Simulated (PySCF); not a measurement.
## AtF7, singlet: molecular constants

Level of theory: PBE0 in PySCF with At def2-SVP with ECP60, F def2-SVP; scalar-relativistic core potentials, no spin–orbit coupling; density-fitted integrals.

The structure is a minimum.

```xyz
8
charge 0 multiplicity 1, angstrom
At    0.0000    0.0000    0.0000
F     0.0000    0.0000    1.9776
F     0.0000    0.0000   -1.9776
F     2.0125    0.0000    0.0000
F     0.6219    1.9140    0.0000
F    -1.6282    1.1829    0.0000
F    -1.6282   -1.1830    0.0000
F     0.6219   -1.9140    0.0000
```

| Quantity | Value |
| --- | --- |
| Point group | D5h |
| Bond lengths | At–F 1.978 Å (×2), At–F 2.013 Å (×5) |
| Bond angles | F–At–F 72.0° (×5), F–At–F 90.0° (×10), F–At–F 144.0° (×5), F–At–F 180.0° |
| Entropy at 298.15 K and 1 bar | 397.2 J/(mol K) |
| Principal polarisabilities | 42.2, 48.7, 48.7 bohr³ |
| Atomisation energy without zero-point energy | 1287 kJ/mol |
| Enthalpy at 298.15 K above 0 K | 27.83 kJ/mol |
| Principal quadrupole moments (Buckingham, traceless) about the centre of mass | -2.20, -2.20, 4.40 D Å |
| Lowest empty level | -8.62 eV |
| Heat capacity Cp at 298.15 K | 143.8 J/(mol K) |
| Zero-point energy | 41.0 kJ/mol |
| Dipole moment | 0.00 D |
| Rotational constants | 0.04944, 0.04944, 0.04381 cm⁻¹ |
| Rotational symmetry number | 10 |
| Highest occupied level | -11.67 eV |

Harmonic modes (masses in u: At 209.987, F 18.998):
```
symmetry  ω (cm⁻¹)  IR (km/mol, summed over degenerate members)     type
    e2''        50                                          0.0     bend
     e1'       194                                          6.4     bend
    e1''       238                                          0.0     bend
    a2''       260                                         39.1     bend
     e1'       316                                         97.8     bend
     e2'       407                                          0.0     bend
     e2'       562                                          0.0  stretch
     a1'       581                                          0.0  stretch
     e1'       600                                         88.0  stretch
     a1'       630                                          0.0  stretch
    a2''       651                                         60.7  stretch
```

In D5h the vibrations span e2'' + 3e1' + e1'' + 2a2'' + 2e2' + 2a1'. The a1', e1'', e2', e2'' modes carry no infrared intensity, as symmetry demands.

Charges (e):
```json
{"atom": "At1", "Mulliken": "2.21", "Löwdin": "1.95", "polar tensor": "2.83", "Mayer order to At1": "–"}
{"atom": "F2,3", "Mulliken": "-0.30", "Löwdin": "-0.26", "polar tensor": "-0.44", "Mayer order to At1": "0.83"}
{"atom": "F4,5,6,7,8", "Mulliken": "-0.32", "Löwdin": "-0.29", "polar tensor": "-0.39", "Mayer order to At1": "0.73"}
```

Mulliken populations on At1 (electrons outside its core potential): s 3.65, p 8.23, d 10.91.

Outer orbital energies (eV). occupied: -13.01, -12.98, -12.98, -12.79, -12.79, -12.38, -12.38, -11.67; empty: -8.62, -2.45, -1.47, -1.47.

Counting electrons, astatine keeps none of its valence electrons outside its bonds, so the VSEPR class is AX7 and the expected shape is pentagonal bipyramidal (D5h), as computed.

Spin–orbit coupling, left out here, can matter for elements this heavy.

The final relaxation and frequency run took 83 s on 4 threads of a shared Intel Xeon Platinum 8488C (Sapphire Rapids) host, with 124 basis functions and 12 gradients; the process peaked at 2.1 GiB.
